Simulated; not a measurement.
The numbers below are computed, except where a source is named.
Species: Ti I. Configuration: [Ar] 3d2 4s2. Code: a radial shooting solver on a logarithmic mesh with Libxc functionals. Model: scalar-relativistic Kohn-Sham, PBEsol, spin-polarised, spherical densities, point nucleus; open shells are filled with parallel spins first.

Local quantities along the radius. ELF = 1/(1 + alpha^2) is the electron localisation function; alpha = (tau - tau_W)/tau_unif compares the Pauli kinetic energy density with that of the uniform gas (summed over spins); s = |grad rho|/(2 (3 pi^2)^(1/3) rho^(4/3)) is the reduced gradient; r v_xc is r times the local exchange-correlation potential of spin up (hartree bohr); 4 pi r^2 rho is in e/bohr. tau is taken from the large components.

| r (bohr) | ELF | alpha | s | r v_xc | 4 pi r^2 rho |
|---|---|---|---|---|---|
| 0.003481 | 1.000 | 0.01471 | 0.4441 | -0.08468 | 1.002 |
| 0.004606 | 1.000 | 0.01548 | 0.4365 | -0.1037 | 1.657 |
| 0.006094 | 1.000 | 0.01673 | 0.4345 | -0.1281 | 2.697 |
| 0.008064 | 1.000 | 0.01869 | 0.4384 | -0.1588 | 4.299 |
| 0.01067 | 1.000 | 0.02176 | 0.4484 | -0.1966 | 6.663 |
| 0.01423 | 0.999 | 0.02692 | 0.4663 | -0.2434 | 10.06 |
| 0.01883 | 0.999 | 0.03555 | 0.4933 | -0.2960 | 14.30 |
| 0.02491 | 0.997 | 0.05146 | 0.5328 | -0.3538 | 19.08 |
| 0.03296 | 0.993 | 0.08378 | 0.5891 | -0.4124 | 23.43 |
| 0.04361 | 0.976 | 0.1577 | 0.6658 | -0.4646 | 25.94 |
| 0.05817 | 0.888 | 0.3552 | 0.7587 | -0.5023 | 25.39 |
| 0.07697 | 0.583 | 0.8458 | 0.8046 | -0.5186 | 22.30 |
| 0.1018 | 0.288 | 1.573 | 0.6564 | -0.5273 | 19.66 |
| 0.1347 | 0.333 | 1.417 | 0.3693 | -0.5950 | 20.90 |
| 0.1783 | 0.641 | 0.7477 | 0.3019 | -0.7319 | 25.64 |
| 0.2359 | 0.827 | 0.4571 | 0.4328 | -0.8397 | 27.94 |
| 0.3146 | 0.813 | 0.4795 | 0.6786 | -0.8566 | 22.27 |
| 0.4163 | 0.399 | 1.228 | 0.9397 | -0.7628 | 12.67 |
| 0.5508 | 0.130 | 2.587 | 0.5358 | -0.6894 | 8.006 |
| 0.7288 | 0.568 | 0.8730 | 0.2300 | -0.8941 | 9.473 |
| 0.9643 | 0.827 | 0.4567 | 0.4615 | -1.022 | 9.983 |
| 1.276 | 0.738 | 0.5965 | 0.7913 | -0.9949 | 6.614 |
| 1.702 | 0.329 | 1.427 | 1.149 | -0.8417 | 2.890 |
| 2.252 | 0.143 | 2.452 | 1.027 | -0.7221 | 1.343 |
| 2.979 | 0.429 | 1.154 | 0.8597 | -0.7379 | 0.9159 |
| 3.942 | 0.811 | 0.4832 | 1.280 | -0.7083 | 0.5659 |
| 5.215 | 0.875 | 0.3780 | 2.347 | -0.5379 | 0.2159 |
| 6.901 | 0.783 | 0.5266 | 4.889 | -0.3784 | 0.04474 |
| 9.204 | 0.376 | 1.288 | 13.15 | -0.2268 | 0.004180 |
| 12.18 | 0.029 | 5.826 | 46.52 | -0.08403 | 0.0001619 |

On this mesh the ELF has minima near r = 0.12, 0.55, 2.3 bohr, which separate the shells, and maxima near 0.27 (0.85), 0.96 (0.83), 5.2 (0.87).

Self-consistent cycle (total energy in hartree, residual of the potential): 1: -852.411715, 2e+00; 2: -852.559981, 1e+00; 3: -852.625291, 2e-01; 4: -852.627016, 2e-02; 5: -852.627044, 7e-04; 6: -852.627042, 3e-04; 7: -852.627041, 1e-05; 8: -852.627041, 2e-05; 9: -852.627041, 3e-06; 10: -852.627041, 2e-06; 11: -852.627041, 5e-07; 12: -852.627041, 3e-08; 13: -852.627041, 2e-09.

The calculation behind this took 0.19 s (wall time) on one thread of Arm Neoverse V1. The host was shared with other jobs.
